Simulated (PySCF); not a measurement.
Finite-field polarisability of Zn²⁺ (zinc, charge +2)

[Ar] 3d10, closed-shell 1S. All numbers are calculated (PySCF 2.14, a scalar-relativistic core potential, in aug-cc-pVTZ-PP with one added diffuse shell each of s, p, d, f, g type with ECP10MDF (7s7p6d4f3g, 113 functions)). Frozen: 3s2 3p6. Energy changes in a uniform field (μhartree):

| axis | F (au) | HF | MP2 | CCSD | CCSD(T) |
| --- | --- | --- | --- | --- | --- |
| x | 0.0094 | -99.433 | -118.087 | -111.014 | -114.018 |
| x | 0.0188 | -397.866 | -472.580 | -444.254 | -456.292 |

(1) Derive α along x at CCSD(T) from the two fields.

(2) And the mean polarisability at each level?

The same two fields give the second hyperpolarisability, to two digits from the fit; its basis error is larger: HF 34, MP2 59, CCSD 50, CCSD(T) 56 au.

Results:

(1) With ΔE = −αF²/2 − γF⁴/24, α = −(16 ΔE(F) − ΔE(2F))/(6F²) = 2.580 bohr³.

(2) HF 2.250, MP2 2.672, CCSD 2.512, CCSD(T) 2.580 bohr³.
